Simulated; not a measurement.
Values are calculated unless marked as measured or tabulated.
Removal energies from the astatine ion At11+, [Xe] 4f14 5d6, by Delta-SCF beside the eigenvalue of the level emptied. Level of theory: scalar-relativistic Kohn-Sham, LDA (Slater exchange, Perdew-Wang correlation), spin-polarised, spherical densities, finite nucleus; Fermi nuclear charge, rms radius of each element as measured or else 0.836 A^(1/3) + 0.57 fm (a radial shooting solver on a logarithmic mesh with Libxc functionals). Open shells are filled with parallel spins first.

\begin{tabular}{lrrr}
removed from & final configuration & Delta-SCF (eV) & -eigenvalue (eV) \\ \hline
5d & [Xe] 4f14 5d5 & 214.26 & 203.81 \\
5p & [Kr] 4d10 4f14 5s2 5p5 5d6 & 299.38 & 287.59 \\
5s & [Kr] 4d10 4f14 5s1 5p6 5d6 & 373.24 & 360.41 \\
4f & [Xe] 4f13 5d6 & 396.91 & 376.33 \\
\end{tabular}

Cost: 5 timed runs behind this needed 0.21 to 0.22 s of wall time each (median 0.21 s), on one thread (processor not recorded).
